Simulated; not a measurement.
The numbers below are computed, except where a source is named.
All-electron atom: Rf+ in [Rn] 5f14 6d1 7s2 (the NIST ground configuration).

Level of theory: Dirac Kohn-Sham, BP86, spin-unpolarised, spherical densities, point nucleus; open shells fill j = l - 1/2 first (a radial shooting solver on a logarithmic mesh with Libxc functionals).

Energy parts (eV):
total: -1055319.64
kinetic: 1416317.09
electron-nucleus: -2839438.39
Hartree: 384406.06
exchange-correlation: -16604.39

Orbitals (lengths in bohr, moments of r in powers of bohr; r(90%) holds 90 % of the orbital's charge):
\begin{tabular}{lrrrrrrr}
orbital & occ. & eigenvalue (eV) & <r> & <r^4> & r(90%) & <r^2> & small-component weight \\ \hline
1s1/2 & 2 & -157807.9 & 0.01119 & 9.752e-08 & 0.0211 & 0.0001798 & 1.72e-01 \\
2s1/2 & 2 & -30964.73 & 0.04608 & 0.00001234 & 0.0738 & 0.002595 & 4.17e-02 \\
2p1/2 & 2 & -29942.84 & 0.03659 & 6.776e-06 & 0.0632 & 0.001733 & 4.18e-02 \\
2p3/2 & 4 & -22730.14 & 0.04863 & 0.00001646 & 0.0792 & 0.002888 & 3.32e-02 \\
3s1/2 & 2 & -8114.131 & 0.1211 & 0.0004407 & 0.180 & 0.01696 & 1.45e-02 \\
3p1/2 & 2 & -7655.662 & 0.1129 & 0.0003657 & 0.172 & 0.01505 & 1.45e-02 \\
3p3/2 & 4 & -5940.874 & 0.1344 & 0.0006948 & 0.202 & 0.02106 & 1.19e-02 \\
3d3/2 & 4 & -5263.713 & 0.1151 & 0.0004256 & 0.179 & 0.01555 & 1.18e-02 \\
3d5/2 & 6 & -4946.305 & 0.1211 & 0.0005052 & 0.187 & 0.01710 & 1.12e-02 \\
4s1/2 & 2 & -2216.651 & 0.2607 & 0.008465 & 0.374 & 0.07692 & 5.51e-03 \\
4p1/2 & 2 & -2004.136 & 0.2574 & 0.008378 & 0.374 & 0.07565 & 5.40e-03 \\
4p3/2 & 4 & -1530.517 & 0.2977 & 0.01469 & 0.429 & 0.1007 & 4.42e-03 \\
4d3/2 & 4 & -1208.909 & 0.2904 & 0.01439 & 0.429 & 0.09712 & 4.20e-03 \\
4d5/2 & 6 & -1127.261 & 0.3016 & 0.01660 & 0.444 & 0.1045 & 3.98e-03 \\
4f5/2 & 6 & -703.6853 & 0.2827 & 0.01470 & 0.433 & 0.09260 & 3.63e-03 \\
4f7/2 & 8 & -680.4876 & 0.2880 & 0.01572 & 0.440 & 0.09595 & 3.54e-03 \\
5s1/2 & 2 & -531.0676 & 0.5249 & 0.1325 & 0.740 & 0.3083 & 1.97e-03 \\
5p1/2 & 2 & -441.7713 & 0.5388 & 0.1510 & 0.765 & 0.3264 & 1.86e-03 \\
5p3/2 & 4 & -314.8388 & 0.6223 & 0.2687 & 0.884 & 0.4350 & 1.47e-03 \\
5d3/2 & 4 & -187.6692 & 0.6732 & 0.3955 & 0.976 & 0.5147 & 1.24e-03 \\
5d5/2 & 6 & -169.2028 & 0.7008 & 0.4659 & 1.02 & 0.5578 & 1.16e-03 \\
6s1/2 & 2 & -85.3049 & 1.141 & 3.045 & 1.62 & 1.456 & 4.95e-04 \\
6p1/2 & 2 & -57.7059 & 1.259 & 4.734 & 1.81 & 1.783 & 4.03e-04 \\
6p3/2 & 4 & -37.1474 & 1.533 & 10.70 & 2.22 & 2.652 & 2.68e-04 \\
5f5/2 & 6 & -26.9619 & 0.9286 & 2.152 & 1.46 & 1.038 & 6.91e-04 \\
5f7/2 & 8 & -23.9786 & 0.9586 & 2.523 & 1.51 & 1.111 & 6.56e-04 \\
7s1/2 & 2 & -12.5976 & 3.025 & 156.4 & 4.37 & 10.26 & 6.58e-05 \\
6d3/2 & 1 & -10.0790 & 2.362 & 77.82 & 3.67 & 6.559 & 1.07e-04 \\
6d5/2 & 0 & -8.9858 & 2.537 & 103.6 & 3.95 & 7.569 & 9.11e-05 \\
\end{tabular}

The highest occupied level is 6d3/2 at -10.079 eV. For comparison, the ionisation energy in NIST's Atomic Spectra Database is 14.35 eV (theoretical). In exact Kohn-Sham theory the highest level is minus the ionisation energy, but local and semilocal functionals leave it too shallow, through self-interaction and a potential that decays too fast; potentials with the right tail come closer. The density falls to 0.001 e/bohr^3 at r = 4.54 bohr. Summed over all electrons, <r^2> = 71.07 bohr^2, which gives a Langevin (diamagnetic) susceptibility term of -56.3 x 10^-6 cm^3/mol.

Beside tabulated values, note that spin-unpolarised runs miss the spin-polarisation part of the exchange energy of open shells.

Timing: the run behind this took 0.35 s of wall time on one thread (processor not recorded).
